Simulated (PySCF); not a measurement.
C₆H₈N₂O.
Atom-mapped SMILES: `[CH2:1]=[N:2][C@@H:3]1[CH:4]=[CH:5][C@H:6]1[NH:7][CH:8]=[O:9]` (hydrogens: H10, H11 on C1; H12 on C3; H13 on C4; H14 on C5; H15 on C6; H16 on N7; H17 on C8)

Structure used (GFN2-xTB), in Å, numbered top down from 1:
```xyz
17
C6H8N2O angstrom
C     -1.784    0.286    1.824
N     -1.879   -0.542    0.888
C     -0.922   -0.603   -0.161
C     -0.420   -1.978   -0.546
C      0.864   -1.656   -0.425
C      0.602   -0.265    0.087
N      1.174    0.848   -0.618
C      1.360    2.038   -0.015
O      1.126    2.265    1.147
H     -2.559    0.278    2.578
H     -0.990    1.027    1.938
H     -1.330   -0.057   -1.018
H     -0.956   -2.871   -0.800
H      1.790   -2.173   -0.596
H      0.825   -0.131    1.148
H      1.328    0.748   -1.609
H      1.765    2.799   -0.705
```

Computed at PBE0/pcSseg-1 (PySCF, non-relativistic), with Q(14N) = 0.02044 b, Q(17O) = −0.0256 b: N2, 14N (I = 1): χzz = -5.470 MHz, η = 0.398; N7, 14N (I = 1): χzz = -4.342 MHz, η = 0.088; O9, 17O (I = 5/2): χzz = 9.569 MHz, η = 0.049.

(1) Where would the pure quadrupole (NQR) lines of 14N at N2 fall for the rigid, isolated species?

(2) Find the zero-field quadrupole resonance frequencies of 14N at N7.

(3) Where would the pure quadrupole (NQR) lines of 17O at O9 fall for the rigid, isolated species?

Answers

(1) From ν± = (3/4)|χ|(1 ± η/3) and ν0 = |χ|η/2: ν+ 4.646 MHz, ν− 3.558 MHz, ν0 1.088 MHz (imine nitrogen).

(2) From ν± = (3/4)|χ|(1 ± η/3) and ν0 = |χ|η/2: ν+ 3.352 MHz, ν− 3.161 MHz, ν0 0.191 MHz (amide nitrogen).

(3) From the eigenvalues of H = χ/[4I(2I − 1)] × [3Iz² − I(I + 1) + η(Ix² − Iy²)], steps between neighbouring levels, labelled as for η = 0: ±1/2↔±3/2 1.439 MHz, ±3/2↔±5/2 2.869 MHz (amide oxygen).

In a crystal, neighbours and librations shift these lines. GFN2-xTB bond lengths can be off by several hundredths of an ångström, more for odd bonds, and the gradients follow them. The small basis limits the accuracy of the gradients.

The run behind these numbers computed NMR shieldings as well. The run took 52 s of wall time (grids of density and orbitals included) on one thread, Intel Xeon (x86_64), no GPU, shared host with 64 logical CPUs at a one-minute load of 63, and the process peaked at 0.86 GiB of memory.

One conformer stands for the species.
